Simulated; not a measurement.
Born–Oppenheimer molecular dynamics of ClH3Sn (5 atoms, charge 0, multiplicity 1). It goes on from the last frame of an earlier run, with new velocities.

Level of theory: RKS BLYP-D4/def2-TZVP.

```
ensemble        : NVT, Nosé–Hoover chain
time step       : 0.5 fs
steps asked     : 150
set temperature : 700 K
thermostat      : time constant 100 fs, chain length 3
seed            : 760464
```

Frames 1 fs apart, positions in Å, forces in eV/Å.

Velocities at 60.0 fs (Å/ps):

```
Sn 0.29 0.06 -0.06
H -7.33 0.07 -5.67
Cl -0.06 -0.01 0.11
H -9.07 5.35 5.70
H -15.34 -12.29 3.19
```

```xyz
5
Properties=species:S:1:pos:R:3:forces:R:3 time_fs=60.0 energy_less_start_eV=0.258 T=86
Sn -0.048 -0.002 0.018 -0.41 -1.77 -1.66
H -0.153 0.057 1.595 0.22 -0.01 2.50
Cl 2.180 0.005 -0.770 0.10 -0.20 0.01
H -0.641 1.396 -0.535 -0.63 1.41 -0.80
H -1.066 -1.412 -0.447 0.72 0.58 -0.05
5
Properties=species:S:1:pos:R:3:forces:R:3 time_fs=61.0 energy_less_start_eV=0.238 T=136
Sn -0.047 -0.002 0.018 -0.58 -1.63 -1.63
H -0.160 0.057 1.601 0.23 -0.01 2.36
Cl 2.180 0.005 -0.770 0.09 -0.20 0.01
H -0.653 1.407 -0.533 -0.53 1.18 -0.71
H -1.078 -1.421 -0.444 0.79 0.67 -0.03
5
Properties=species:S:1:pos:R:3:forces:R:3 time_fs=62.0 energy_less_start_eV=0.153 T=354
Sn -0.047 -0.002 0.017 -0.80 -1.23 -1.21
H -0.164 0.057 1.630 0.26 -0.02 1.75
Cl 2.180 0.005 -0.770 0.08 -0.20 0.01
H -0.670 1.431 -0.538 -0.34 0.75 -0.53
H -1.082 -1.425 -0.442 0.81 0.70 -0.02
5
Properties=species:S:1:pos:R:3:forces:R:3 time_fs=63.0 energy_less_start_eV=0.064 T=584
Sn -0.047 -0.002 0.017 -1.02 -0.70 -0.61
H -0.165 0.056 1.675 0.30 -0.03 0.93
Cl 2.180 0.005 -0.769 0.07 -0.19 0.01
H -0.690 1.461 -0.548 -0.12 0.26 -0.31
H -1.079 -1.421 -0.439 0.78 0.66 -0.03
5
Properties=species:S:1:pos:R:3:forces:R:3 time_fs=64.0 energy_less_start_eV=0.017 T=707
Sn -0.047 -0.003 0.017 -1.16 -0.14 0.01
H -0.164 0.056 1.730 0.32 -0.04 0.14
Cl 2.180 0.005 -0.769 0.06 -0.18 0.01
H -0.712 1.494 -0.561 0.08 -0.19 -0.10
H -1.068 -1.411 -0.437 0.70 0.56 -0.06
5
Properties=species:S:1:pos:R:3:forces:R:3 time_fs=65.0 energy_less_start_eV=0.025 T=692
Sn -0.047 -0.003 0.016 -1.21 0.39 0.53
H -0.160 0.055 1.786 0.33 -0.04 -0.52
Cl 2.180 0.005 -0.769 0.05 -0.17 0.01
H -0.733 1.525 -0.575 0.26 -0.56 0.07
H -1.051 -1.396 -0.435 0.57 0.38 -0.10
5
Properties=species:S:1:pos:R:3:forces:R:3 time_fs=66.0 energy_less_start_eV=0.071 T=575
Sn -0.047 -0.003 0.016 -1.15 0.88 0.94
H -0.152 0.053 1.837 0.33 -0.04 -0.99
Cl 2.180 0.004 -0.769 0.05 -0.17 0.01
H -0.751 1.551 -0.588 0.38 -0.83 0.21
H -1.028 -1.377 -0.435 0.39 0.15 -0.17
5
Properties=species:S:1:pos:R:3:forces:R:3 time_fs=67.0 energy_less_start_eV=0.134 T=416
Sn -0.047 -0.004 0.015 -0.99 1.33 1.25
H -0.141 0.052 1.879 0.30 -0.04 -1.30
Cl 2.180 0.004 -0.769 0.04 -0.16 0.01
H -0.766 1.569 -0.599 0.47 -0.99 0.30
H -1.001 -1.357 -0.436 0.18 -0.15 -0.25
5
Properties=species:S:1:pos:R:3:forces:R:3 time_fs=68.0 energy_less_start_eV=0.191 T=271
Sn -0.048 -0.004 0.015 -0.78 1.73 1.48
H -0.128 0.050 1.908 0.28 -0.03 -1.49
Cl 2.180 0.004 -0.769 0.04 -0.15 0.00
H -0.776 1.577 -0.608 0.51 -1.07 0.35
H -0.973 -1.338 -0.439 -0.06 -0.47 -0.34
5
Properties=species:S:1:pos:R:3:forces:R:3 time_fs=69.0 energy_less_start_eV=0.224 T=187
Sn -0.048 -0.004 0.015 -0.55 2.02 1.63
H -0.112 0.047 1.924 0.24 -0.03 -1.58
Cl 2.180 0.003 -0.769 0.05 -0.14 0.00
H -0.782 1.576 -0.613 0.52 -1.08 0.38
H -0.945 -1.324 -0.446 -0.27 -0.78 -0.43
5
Properties=species:S:1:pos:R:3:forces:R:3 time_fs=70.0 energy_less_start_eV=0.218 T=205
Sn -0.048 -0.003 0.015 -0.35 2.15 1.72
H -0.093 0.045 1.924 0.20 -0.03 -1.59
Cl 2.180 0.003 -0.769 0.06 -0.12 0.00
H -0.783 1.564 -0.614 0.50 -1.02 0.37
H -0.919 -1.317 -0.457 -0.41 -0.99 -0.49
5
Properties=species:S:1:pos:R:3:forces:R:3 time_fs=71.0 energy_less_start_eV=0.166 T=340
Sn -0.049 -0.003 0.015 -0.21 2.06 1.70
H -0.072 0.042 1.909 0.16 -0.02 -1.52
Cl 2.180 0.002 -0.768 0.07 -0.11 -0.01
H -0.778 1.542 -0.612 0.44 -0.87 0.33
H -0.897 -1.319 -0.473 -0.46 -1.05 -0.50
```

Of the whole run (75 fs, mean temperature of the second half 534 K): The conserved energy stayed within 0.3 meV per atom of its start (net change -0.21 meV per atom), so the integration is sound. The mean temperature of the second half is 24 % below the set value. A run of 0.075 ps of so small a system gives no equilibrium averages.

Time of the run: 2.9 min on 2 threads of Arm Neoverse V2, on a shared host, peak memory 0.16 GiB.
